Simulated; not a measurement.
The numbers below are computed, except where a source is named.
Species: neutral livermorium. Configuration: [Rn] 5f14 6d10 7s2 7p3 7d1 (a chosen configuration; the ground configuration is not known).

Level of theory: Dirac Kohn-Sham, XLYP, spin-unpolarised, spherical densities, point nucleus; open shells fill j = l - 1/2 first (a radial shooting solver on a logarithmic mesh with Libxc functionals).

Energy parts (eV):
total: -1429140.08
kinetic: 2220981.90
electron-nucleus: -4128742.55
Hartree: 499496.97
exchange-correlation: -20876.41

Orbitals (lengths in bohr, moments of r in powers of bohr):
orbital,occ.,eigenvalue (eV),<r>,<r^4>
1s1/2,2,-213614.0,0.009004,4.738e-08
2s1/2,2,-44251.14,0.03702,5.527e-06
2p1/2,2,-42847.59,0.02852,2.862e-06
2p3/2,4,-29392.95,0.04282,9.988e-06
3s1/2,2,-11950.42,0.09916,0.0002034
3p1/2,2,-11343.90,0.09169,0.0001646
3p3/2,4,-8064.815,0.1172,0.0004041
3d3/2,4,-7255.661,0.09966,0.0002409
3d5/2,6,-6729.643,0.1064,0.0002990
4s1/2,2,-3482.991,0.2132,0.003821
4p1/2,2,-3199.085,0.2092,0.003694
4p3/2,4,-2253.355,0.2553,0.007938
4d3/2,4,-1856.461,0.2463,0.007411
4d5/2,6,-1712.134,0.2580,0.008824
4f5/2,6,-1192.780,0.2369,0.007007
4f7/2,8,-1149.820,0.2424,0.007596
5s1/2,2,-944.6107,0.4196,0.05395
5p1/2,2,-818.7637,0.4263,0.05883
5p3/2,4,-540.7332,0.5148,0.1241
5d3/2,4,-370.6896,0.5399,0.1583
5d5/2,6,-332.9383,0.5649,0.1895
6s1/2,2,-193.8995,0.8385,0.8498
6p1/2,2,-146.9921,0.8889,1.101
5f5/2,6,-129.9697,0.6351,0.3502
5f7/2,8,-121.4568,0.6500,0.3850
6p3/2,4,-83.5104,1.109,2.706
6d3/2,4,-31.2415,1.364,7.038
6d5/2,6,-25.7016,1.458,9.385
7s1/2,2,-23.9066,1.950,26.83
7p1/2,2,-12.9130,2.317,58.20
7p3/2,1,-6.1653,3.229,231.4
7d3/2,1,-0.5640,8.519,15740
7d5/2,0,-0.5039,9.223,20820

The highest occupied level is 7d3/2 at -0.564 eV. The density falls to 0.001 e/bohr^3 at r = 4.66 bohr.

Time and hardware: the calculation behind this needed 0.25 s of wall time on one thread of Arm Neoverse V2. The host was shared with other jobs.
